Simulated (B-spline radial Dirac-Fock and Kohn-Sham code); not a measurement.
# Ac¹³⁺: scattering cross sections and density moments

System: actinium as Ac¹³⁺, configuration 1s2 2s2 2p6 3s2 3p6 3d10 4s2 4p6 4d10 4f14 5s2 5p6 5d8.

Input file task.json (cfg lists n, l and occupation; rrms is the nuclear radius in fm):

```json
{"items": [{
  "Z": 89,
  "q": 13,
  "cfg": [[1, 0, 2], [2, 0, 2], [2, 1, 6], [3, 0, 2], [3, 1, 6], [3, 2, 10], [4, 0, 2], [4, 1, 6], [4, 2, 10], [4, 3, 14], [5, 0, 2], [5, 1, 6], [5, 2, 8]],
  "A": 227,
  "rrms": 5.6697,
  "do": ["scatter"],
  "s": [0.0, 0.09, 0.1, 0.12, 0.14, 0.16, 0.19, 0.22, 0.25, 0.29, 0.34, 0.39, 0.45, 0.53, 0.61, 0.71, 0.82, 0.96, 1.11, 1.29, 1.5, 1.74, 2.01],
  "pz": [0, 0.1, 0.2, 0.3, 0.4, 0.5, 0.6, 0.8, 1.0, 1.2, 1.4, 1.6, 1.8, 2.0, 2.5, 3.0, 4.0, 5.0, 7.0, 10.0, 15.0, 20.0, 30.0, 40.0, 60.0, 100.0],
  "hv_scatter": [1000, 8047.8, 10000, 17479.3, 20000, 30000, 200000, 500000]
}]}
```

Run with: `python xray_run.py task.json out`

Model: configuration-average Dirac-Fock orbitals. Program: an atomic code on a B-spline grid.

```
Sum of ⟨r⟩                          : 28.38 bohr
Sum of ⟨r²⟩                         : 18.18 bohr²
Sum of ⟨1/r⟩                        : 733.58 per bohr
Langevin diamagnetic susceptibility : -14.4 × 10⁻⁶ cm³/mol
Lamb shielding (α²/3)Σ⟨1/r⟩         : 13020 ppm
```

Coherent scattering is the Thomson cross section weighted by f₀², without anomalous dispersion; incoherent scattering is Klein-Nishina weighted by S. The Lamb formula is the non-relativistic shielding expression. Electron correlation is left out. A dash stands where the photon energy is too low for the impulse approximation behind that column.

```
hν (keV)  coherent (b)  incoherent (b)  incoherent per electron (b)
       1          3799               –                            –
  8.0478          2310           7.830                        0.103
      10          1955           9.968                        0.131
 17.4793          1129           16.34                        0.215
      20         962.1           17.92                        0.236
      30         568.7           22.68                        0.298
     200         26.91           28.00                        0.368
     500         4.978           21.27                        0.280
```

Incoherent scattering overtakes coherent scattering between 30 and 200 keV.

Values without a named source are computed, but for edge energies of neutral atoms, which are taken from tables.
